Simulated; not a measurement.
Tm3+, configuration [Kr] 4d10 4f12.5 5s1.5 5p6 (fractional occupations, a model configuration). Method: Dirac Kohn-Sham, PW91, spin-unpolarised, spherical densities, finite nucleus; open shells are shared between the two j in proportion to 2j + 1; Fermi nuclear charge, rms radius 5.2256 fm; computed with a radial shooting solver on a logarithmic mesh with Libxc functionals.

Radial electron density D(r) = 4 pi r^2 rho(r):

r (bohr),D(r) (e/bohr)
0.003128,30.81
0.003612,36.95
0.004171,43.87
0.004856,51.92
0.005608,60.04
0.006477,68.37
0.00748,76.48
0.008708,84.23
0.01006,90.20
0.01161,94.25
0.01341,95.99
0.01549,95.33
0.01803,92.48
0.02083,88.79
0.02405,85.69
0.02778,84.95
0.03208,88.00
0.03735,95.79
0.04313,106.2
0.04981,116.6
0.05753,123.2
0.06644,123.0
0.07734,115.2
0.08932,104.3
0.1032,96.08
0.1191,95.47
0.1376,102.3
0.1602,110.5
0.185,110.0
0.2136,97.01
0.2467,76.32
0.2849,58.64
0.3317,52.23
0.3831,56.55
0.4424,62.10
0.5109,60.79
0.5901,51.35
0.6869,37.65
0.7933,26.52
0.9162,19.31
1.058,15.07
1.232,11.83
1.423,8.833
1.643,5.869
1.897,3.366
2.191,1.634
2.551,0.6270
2.946,0.2092
3.402,0.05673
3.929,0.01172
4.538,0.001823
5.283,0.0001908

D(r) has 4 maxima, at r = 0.0138, 0.0618, 0.171, 0.464 bohr, and minima at 0.0267, 0.112, 0.329 bohr, inside which lie 2.01, 11.13, 29.62 electrons.

Run time: the run behind this took 0.13 s of wall time on one thread (processor not recorded).
